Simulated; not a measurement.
ClH3SiZn, SMILES `Cl[SiH2][ZnH]`. Charge 0, multiplicity 1.

```xyz
6

Cl   -1.149   -1.996   -0.294
Si    0.395   -0.600   -0.213
Zn   -0.527    1.497    0.453
H     1.408   -1.153    0.727
H     1.025   -0.597   -1.562
H    -1.151    2.849    0.889
```

(1) What are the harmonic wavenumbers in cm⁻¹ at PBE0-D4/def2-TZVP (finite differences of forces, unscaled)? (Best estimate.)

(2) Is this a minimum?

(3) Give the ideal-gas thermochemistry at 298.15 K and 1 bar (rigid rotor, harmonic oscillator; point group Cs, symmetry number 1).

(4) And at 400, 500, 600, 800 and 1000 K?

Results:

(1) Computed: 93, 319, 331, 424, 477, 526, 691, 794, 935, 1868, 2198, 2206.

(2) Yes, all 12 modes are real.

(3) Zero-point energy 65.0 kJ/mol; H(298) − E = 81.5 kJ/mol; entropy 320.5 J/(mol·K), of which translation 169.7, rotation 113.1, vibration 37.7; G(298) − E = -14.1 kJ/mol. Modes under 100 cm⁻¹ are hindered rotations or soft bends, so the harmonic entropy is rough.

(4) 
| T (K) | H − E (kJ/mol) | S (J/mol/K) | G − E (kJ/mol) |
| --- | --- | --- | --- |
| 400 | 90.1 | 345.4 | -48.0 |
| 500 | 99.5 | 366.3 | -83.6 |
| 600 | 109.5 | 384.4 | -121.2 |
| 800 | 130.8 | 415.1 | -201.3 |
| 1000 | 153.6 | 440.5 | -286.9 |

Wall-clock times of runs on this molecule (6 atoms): PBE0-D4/def2-TZVP relaxation, 12 s; PBE0-D4/def2-TZVP vibrational analysis, 68 s. They ran on 2 threads of AMD EPYC 7B13. The hosts were shared with other jobs. The program was a development build.
